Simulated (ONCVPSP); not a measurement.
# PBE ONCV dataset for erbium, scalar-relativistic all-electron reference.

ONCVPSP 4.0.1 input, shortened (lines: element, Z, core and valence counts, functional; n l f; lmax; l rc ep ncon nbas qcut; lloc lpopt rc5 dvloc0; l nproj debl; icmod fcfact rcfact), PBE, scalar-relativistic:

```
  Er 68.00    9    5        4      upf
    1    0    2.00
    2    0    2.00
    2    1    6.00
    3    0    2.00
    3    1    6.00
    3    2   10.00
    4    0    2.00
    4    1    6.00
    4    2   10.00
    4    3   12.00
    5    0    2.00
    5    1    6.00
    5    2    1.00
    6    0    1.00
    3
    0    2.25    0.00    3    7    5.00
    1    1.40    0.00    3    7    5.40
    2    3.00    0.00    5    9    4.90
    3    0.70    0.00    4    9   28.60
    4    3    0.45    0.00
    0    2    2.00
    1    2    2.90
    2    2    0.50
    3    2    1.50
    0    0.00    0.00
```

All-electron outer shells of the reference configuration (PBE, scalar-relativistic, ld1.x):

```tsv
shell	level (eV)	outermost node (bohr)	outermost maximum (bohr)
4d	-164.90	0.25	0.51
5s	-51.32	0.60	1.11
5p	-25.90	0.65	1.28
6s	-3.76	1.52	3.38
4f	-2.67	–	0.51
5d	-0.80	0.73	2.18
```

Calculated quality:

| Quantity | Value |
| --- | --- |
| Cutoffs needed | 280 Ha and 1294 Ha (the cutoffs (Ha) at which the residual kinetic energy of the hardest occupied pseudo-wave falls to 1 and 0.1 mHa per electron) |
| Ghost test | ghosts flagged at negative energy: s at -1031.7 eV, s at -18.8 eV, p at -581.8 eV, d at -369.3 eV; no localised positive-energy state flagged; a true bound ghost makes a file unfit for plane-wave use |
| Configuration tests | 4 of 4 tests not solved or not reliable; not counted: 4f12 5s2 5p6 5d0 6s2 (all-electron energy unsafe for a near-neutral lanthanide with less than one 5d electron, printed error +12 meV); 4f12 5s2 5p6 5d0 6s1 (all-electron energy unsafe for a near-neutral lanthanide with less than one 5d electron, printed error +33 meV) |

Generation and tests took about 7 s on one core of a shared server CPU.
